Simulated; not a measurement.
Consider the ligand exchange at a Ga–C bond: `N[CH2][GaH][SiH3]` + NH₃ → `[NH2][GaH][SiH3]` + CH₃NH₂.

Computed with an electronic-structure code on PBE0-D4/def2-TZVP structures; ΔE is electronic, products minus reactants. CBS: MP2 limit from def2 TZ/QZ plus the TZ coupled-cluster correction, frozen cores. This one scheme is used for every species. DFT in def2-TZVPP. B3LYP here is the variant with VWN-RPA as its local correlation; programs differ in this. For Ga outer-core shells are correlated without core-valence functions, which leaves a few kJ/mol of doubt a bond. Scalar relativity is left out up to krypton. Each species was taken in one conformer, which may not be the lowest.

Problem. Is it downhill or uphill in electronic energy at CCSD(T)/CBS, and by how much? (Estimate.)

Solution. The program gave: Downhill: ΔE = -0.80 eV.

Problem. What do these levels give: PBE0-D4, B3LYP-D4, ωB97M-V, PBE, B3LYP, HF/def2-TZVPP, MP2/def2-TZVPP, SCS-MP2/def2-TZVPP, MP2/def2-QZVPP, HF/CBS(def2), MP2/CBS(def2), CCSD/CBS(def2)? (An estimate is asked.)

Solution. The program gave: PBE0-D4 -0.75, B3LYP-D4 -0.80, ωB97M-V -0.78, PBE -0.79, B3LYP -0.85, HF/def2-TZVPP -0.91, MP2/def2-TZVPP -0.81, SCS-MP2/def2-TZVPP -0.84, MP2/def2-QZVPP -0.81, HF/CBS(def2) -0.92, MP2/CBS(def2) -0.80, CCSD/CBS(def2) -0.81 eV.

Largest T1 diagnostic among the species: 0.015.

In def2-TZVPP, CCSD(T) changes the Hartree–Fock value by +0.11 eV (the triples alone add +0.01 eV) and MP2 changes it by +0.10 eV. The D4 term adds +0.06 eV with B3LYP and +0.03 eV with PBE0; it sums over pairs of atoms, weighted by their polarisabilities, and B3LYP, whose exchange is more repulsive, gets the larger term.

Wall times of runs on species here (4 to 12 atoms): PBE0-D4/def2-TZVPP single point (4 runs), 0.46 to 3.7 s each; wB97M-V/def2-TZVPP single point (4 runs), 1.9 to 15 s each; MP2/def2-QZVPP single point (3 runs), 4.9 to 25 s each; CCSD(T)/def2-TZVPP single point (4 runs), 1.6 s to 3.3 min each. They ran on 2 to 4 threads of AMD EPYC 7R13 or Arm Neoverse V2 (where recorded). Some hosts were shared, so the times are rough. The program was a development build.
